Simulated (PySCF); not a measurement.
# Core binding energy against partial charge

Cu(PH3)Ph, C6H8CuP (singlet state).
Geometry (PBE0-D3(BJ)/def2-SVP, Å), atoms numbered from 1 in this order:
```xyz
16
C6H8CuP angstrom
Cu     0.0076   -0.0415    1.7816
P     -0.0169   -0.0788    4.0007
H     -1.0032   -0.8453    4.6756
H     -0.1924    1.1320    4.7212
H      1.1153   -0.5592    4.7102
C      0.0082    0.0005   -0.1297
C     -1.1846   -0.0728   -0.8756
C     -1.1950   -0.0466   -2.2715
C      0.0029    0.0552   -2.9776
C      1.2033    0.1299   -2.2726
C      1.1980    0.1023   -0.8766
H     -2.1479   -0.1529   -0.3597
H     -2.1443   -0.1055   -2.8127
H      0.0009    0.0760   -4.0709
H      2.1506    0.2096   -2.8146
H      2.1631    0.1630   -0.3615
```

Binding energies: PySCF 2.14.0, delta-SCF UKS SCAN, pcX-2 on the ionised atom (unc-x2c-TZVPall on a metal), pcseg-1 elsewhere, spin-free X2C. Charges: PBE0/pcSseg-1 (pcSseg-2 on Cu) ground-state density, for the ionised atom.

| atom | environment | C 1s (eV) | Mulliken (e) | IAO (e) | Hirshfeld (e) | ESP (e) |
| --- | --- | --- | --- | --- | --- | --- |
| C6 | carbon bonded to 2 C and Cu | 288.33 | -0.350 | -0.429 | -0.188 | -0.443 |
| C7 | carbon bonded to 2 C and H | 288.98 | -0.080 | -0.157 | -0.081 | -0.011 |
| C9 | carbon bonded to 2 C and H | 289.17 | -0.101 | -0.164 | -0.064 | -0.059 |
| C8 | carbon bonded to 2 C and H | 289.19 | -0.089 | -0.164 | -0.065 | -0.210 |

Problem. How well does each charge scheme correlate with the binding energies over these sites?

Solution. Hirshfeld: r = 0.99, slope 6.7 eV per e; IAO: r = 0.97, slope 2.9 eV per e; Mulliken: r = 0.96, slope 3.0 eV per e; ESP: r = 0.80, slope 1.7 eV per e. On 4 points no scheme stands out.

Problem. The point-charge model writes a binding energy as kq + V + constant, with V the potential of the other atoms' charges at the site. What does it give with the IAO charges?

Solution. V = Σ 14.40 eV Å × q/r over all other atoms: +1.06 eV at C6, -2.14 eV at C7, -1.10 eV at C9, -1.22 eV at C8. Fitting binding energy − V to q gives k = 12.5 eV per e and leaves an rms residual of 0.28 eV, against 0.09 eV for the fit on q alone. The model has no term for differences in relaxation between sites.

Spin contamination (⟨S²⟩ against 0.75 for a pure doublet) is marked for C 1s of C6 (0.87), which makes this value less certain. Isolated species at its PBE0-D3(BJ)/def2-SVP geometry, gas phase. Metal 2p energies of this one-determinant scheme are less reliable than its 1s energies.

Of two timed runs behind this (inputs of 16 atoms), the shorter needed 60 s of wall time and the longer 1.8 min, on one thread of Arm Neoverse V2. Of these: PBE0/pcSseg-1 Cu:pcSseg-2 NMR shielding, 60 s. The hosts were shared, so the times are rough.
